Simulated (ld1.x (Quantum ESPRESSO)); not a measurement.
**gallium (Ga) ultrasoft: all-electron and pseudo phase curves**

```json
{
 "Element": "Ga",
 "Generator": "ld1.x (Quantum ESPRESSO) 7.5",
 "Type": "ultrasoft",
 "Functional": "PBE",
 "Relativity": "scalar-relativistic",
 "Frozen core": "[Ar] 3d10",
 "Valence charge": "3",
 "Reference configuration": "4s2 4p0 (charge +1)",
 "Partial waves": "4s (bound): rcut 1.60, rcutus 2.05 bohr; 4s channel at 0.25 Ry: rcut 1.60, rcutus 2.05 bohr; 4p (bound, empty): rcut 1.85, rcutus 2.10 bohr; 4p channel at 1.7 Ry: rcut 1.85, rcutus 2.10 bohr",
 "Local potential": "all-electron potential smoothed inside 1.60 bohr (lloc = -1)",
 "Core correction": "none",
 "Augmentation charge": "PSQ, inside the norm-conserving radii"
}
```

The phase is arctan(r·u′/u) with u = r·R(r), unwrapped; energies in Ry, scanned from -3 to 5 Ry. A pole is an energy at which the radial function vanishes at the test radius. The pseudo phase is shifted by a multiple of π to meet the all-electron one at the reference energy, and phase errors are pseudo minus all-electron; the curves can meet again beyond the range given. Levels narrower than the energy grid can be missing from the lists of poles.

| channel | radius (bohr) | reference energy (Ry) | poles, all-electron | poles, pseudo | unbroken range about the reference energy with phases within 0.05 rad | phase error 1 Ry above the reference energy (rad) |
| --- | --- | --- | --- | --- | --- | --- |
| s | 2.30 | -1.20 | 0.65 | 0.65, 4.96 | below 3.7 | +0.000 |
| p | 2.30 | -0.67 | 1.93 | 1.93 | the whole range | -0.000 |

Phases in the s channel:

```csv
E (Ry),all-electron,pseudo
-3.00,1.162,1.162
-2.76,1.114,1.114
-2.52,1.048,1.047
-2.28,0.951,0.951
-2.04,0.801,0.801
-1.80,0.547,0.547
-1.56,0.120,0.120
-1.32,-0.429,-0.429
-1.08,-0.861,-0.861
-0.84,-1.118,-1.118
-0.60,-1.272,-1.272
-0.36,-1.371,-1.371
-0.12,-1.440,-1.440
0.12,-1.491,-1.491
0.36,-1.532,-1.532
0.60,-1.565,-1.565
0.84,-1.593,-1.594
1.08,-1.619,-1.619
1.32,-1.642,-1.643
1.56,-1.665,-1.665
1.80,-1.687,-1.687
2.04,-1.709,-1.710
2.28,-1.732,-1.734
2.52,-1.757,-1.760
2.76,-1.784,-1.789
3.00,-1.815,-1.824
3.24,-1.852,-1.868
3.48,-1.897,-1.925
3.72,-1.953,-2.010
3.96,-2.027,-2.152
4.20,-2.130,-2.460
4.44,-2.279,-3.309
4.68,-2.507,-4.277
4.92,-2.849,-4.670
```

Timing: the run behind this needed 1.5 s (wall time) on one thread (processor not recorded).
